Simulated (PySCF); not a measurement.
C2H8GeSe, SMILES CC[Se][GeH3].

Coordinates come from a PBE0-D3(BJ)/def2-SVP optimisation. This is a generated structure with no PubChem entry under its InChIKey; it may be hypothetical. The values are those of a single conformer.

Two levels are set side by side: PBE/def2-TZVP (PySCF) and B3LYP/def2-TZVP (PySCF). Same geometry, gas phase. Differences are taken from unrounded values.

```json
[
 {"quantity": "orbital gap (eV)", "PBE": "4.31"},
 {"quantity": "highest occupied level (eV)", "PBE": "-5.34"},
 {"quantity": "lowest empty level (eV)", "PBE": "-1.02"},
 {"quantity": "dipole moment (D)", "PBE": "1.46"},
 {"quantity": "mean polarisability (bohr³)", "PBE": "86.5"}
]
```

Problem. These are the PBE values. What does B3LYP give? (An estimate is asked for; the answer gives what the named calculation found.)

Solution. 
```tsv
quantity	B3LYP	PBE minus B3LYP
orbital gap (eV)	5.81	-1.50
highest occupied level (eV)	-6.24	0.90
lowest empty level (eV)	-0.43	-0.60
dipole moment (D)	1.48	-0.02
mean polarisability (bohr³)	84.6	2.0
```

PBE's occupied levels lie high since its potential decays too fast outside the molecule; exact exchange lowers them and widens the gap. Differences between two approximate levels are no errors against the true value.

Rough cost on one machine, each run with all the roots and properties that it gave: B3LYP against PBE within a factor of 2.
